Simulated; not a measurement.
The europium ion Eu4+, 59 electrons, occupied as [Xe] 4f5. All-electron calculation, Dirac Kohn-Sham, LDA (Slater exchange, Perdew-Wang correlation), spin-unpolarised, spherical densities, point nucleus; open shells fill j = l - 1/2 first. Program: a radial shooting solver on a logarithmic mesh with Libxc functionals.

Unscreened Slater integrals over Kohn-Sham orbitals (cm^-1). Large and small components are both included. Empty in this configuration: 4f7/2.

| integral | value |
|---|---|
| F0(4f5/2,4f5/2) | 247160 |
| F2(4f5/2,4f5/2) | 118090 |
| F4(4f5/2,4f5/2) | 74195 |
| F0(4f5/2,5p3/2) | 155960 |
| F2(4f5/2,5p3/2) | 53899 |
| G2(4f5/2,5p3/2) | 26342 |
| G4(4f5/2,5p3/2) | 20873 |
| F0(4f5/2,5p1/2) | 162530 |
| G2(4f5/2,5p1/2) | 30326 |
| F0(4f5/2,5s1/2) | 174520 |
| G3(4f5/2,5s1/2) | 32050 |
| F0(4f5/2,4f7/2) | 245970 |
| F2(4f5/2,4f7/2) | 117500 |
| F4(4f5/2,4f7/2) | 73822 |
| G2(4f5/2,4f7/2) | 117250 |
| G4(4f5/2,4f7/2) | 73671 |
| G6(4f5/2,4f7/2) | 53029 |
| F0(5p3/2,5p3/2) | 129860 |
| F2(5p3/2,5p3/2) | 70425 |
| F0(5p3/2,5p1/2) | 133040 |
| G2(5p3/2,5p1/2) | 71445 |
| F0(5p3/2,5s1/2) | 138460 |
| G1(5p3/2,5s1/2) | 92168 |
| F0(5p3/2,4f7/2) | 155680 |
| F2(5p3/2,4f7/2) | 54221 |
| G2(5p3/2,4f7/2) | 26818 |
| G4(5p3/2,4f7/2) | 21193 |
| F0(5p1/2,5p1/2) | 136560 |
| F0(5p1/2,5s1/2) | 142600 |
| G1(5p1/2,5s1/2) | 98206 |
| F0(5p1/2,4f7/2) | 162210 |
| G4(5p1/2,4f7/2) | 24026 |
| F0(5s1/2,5s1/2) | 149740 |
| F0(5s1/2,4f7/2) | 174130 |
| G3(5s1/2,4f7/2) | 32480 |
| F0(4f7/2,4f7/2) | 244810 |
| F2(4f7/2,4f7/2) | 116930 |
| F4(4f7/2,4f7/2) | 73461 |
| F6(4f7/2,4f7/2) | 52874 |

The run behind this took 0.14 s of wall time on one thread (processor not recorded).
